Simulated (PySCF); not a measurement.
A series of derivatives of C=C([SiH2]F)SC

Parent skeleton `[CH2:1]=[C:2]([SiH2:3][F:4])[S:5][CH3:6]`; one hydrogen on atom 1 is replaced by X. Hydrogens on one atom are averaged.

How the numbers were obtained: NMR shieldings at PBE0/pcSseg-1/GIAO, GFN2-xTB structure, in PySCF 2.14 (averaged over atoms made equivalent by symmetry, fast rotation or ring inversion, a single conformation, non-relativistic Hamiltonian, in vacuum).

Chemical shifts δ = σref − σ; ¹³C (σ = 186.93 ppm), ²⁹Si (σ = 349.16 ppm), ¹H (σ = 31.72 ppm) vs TMS; ¹⁹F (σ = 170.95 ppm) vs CFCl3; CS2 for ³³S (σ = 503.73 ppm), all at this level.

Parent (X = H): C1 121.2, C2 150.1, Si3 -10.3, F4 -231.4, S5 20.9, C6 18.2, H(C1) 5.81, H(Si3) 5.26, H(C6) 2.27 ppm. Effects are Δδ = δ(X) − δ(H), positive for deshielding.

Task: Give Δδ (ppm) for X = CH2SiH3, CF3, vinyl, allyl, iPr.

Result: 
```tsv
X	SMILES	C1	C2	Si3	F4	S5	C6	H(C1)	H(Si3)	H(C6)
CH2SiH3	CS/C(=C\C[SiH3])[SiH2]F	+25.9	-16.7	-1.1	-1.0	-15.5	+0.2	+0.77	+0.20	-0.05
CF3	CS/C(=C/C(F)(F)F)[SiH2]F	+1.3	+15.1	-1.5	+9.5	+33.7	+1.9	-0.28	+0.21	+0.00
vinyl	C=C/C=C(/[SiH2]F)SC	+22.6	-3.0	+10.2	+24.8	+15.6	+1.5	+0.51	+0.05	+0.33
allyl	C=CC/C=C(/[SiH2]F)SC	+26.6	-12.3	-1.8	+0.0	-7.5	-0.2	+0.44	+0.21	-0.04
iPr	CS/C(=C\C(C)C)[SiH2]F	+35.6	-15.7	-1.7	-0.6	-10.1	-0.5	+0.44	+0.19	-0.05
```

Task: Which position responds most, and to which substituents?

Result: S5: from -15.5 ppm with CH2SiH3 to +33.7 ppm with CF3.

Unscaled 19F shifts against computed CFCl3 carry errors that often reach 10 to 50 ppm.

Cost: 6 timed runs behind this (PBE0/pcSseg-1 NMR shielding; inputs of 13 to 22 atoms) took 17 to 79 s of wall time each (median 48 s), on one thread of various Arm Neoverse and Intel Xeon processors. The hosts were shared with other jobs.
